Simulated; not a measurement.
Mean bond length (Å) of eight halogen compounds: PBE-D3(BJ) beside B3LYP-D3(BJ), computed with an electronic-structure code for isolated molecules in the bases named; differences from unrounded values. The eight are the first of their class met in an unordered collection, after screening for sound electronic states; none was chosen by its value. Each level has its own optimised geometry.

```tsv
molecule	basis	B3LYP-D3(BJ)	PBE-D3(BJ)	difference
C4H3Cl2F, SMILES C#C[C@@H](C(Cl)Cl)F	def2-SVP	1.382	1.388	0.006
(E)-1-bromo-2-fluoroprop-1-ene (C3H4BrF), SMILES C(/Br)=C(/C)F	def2-SVP	1.307	1.312	0.006
trans-1,3,3,3-tetrafluoropropene (C3H2F4), SMILES F/C=C/C(F)(F)F	def2-SVP	1.296	1.305	0.008
1-bromo-3-chloropropa-1,2-diene (C3H2BrCl), SMILES ClC=C=CBr	def2-SVP	1.410	1.415	0.006
1,1-dichloroprop-1-ene (C3H4Cl2), SMILES CC=C(Cl)Cl	def2-SVP	1.339	1.344	0.005
(E)-1-bromo-1-fluoroprop-1-ene (C3H4BrF), SMILES C/C=C(\F)Br	def2-SVP	1.307	1.313	0.006
1,2-dichlorocyclobutene (C4H4Cl2), SMILES ClC1=C(Cl)CC1	def2-SVP	1.378	1.382	0.004
(Z)-2,3-difluorobut-2-ene (C₄H₆F₂), SMILES C/C(F)=C(/F)C	def2-SVP	1.238	1.245	0.007
```

PBE-D3(BJ) lies below B3LYP-D3(BJ) in 0 and above it in 8 of the eight; the mean signed difference is 0.006 and the largest 0.008 Å.
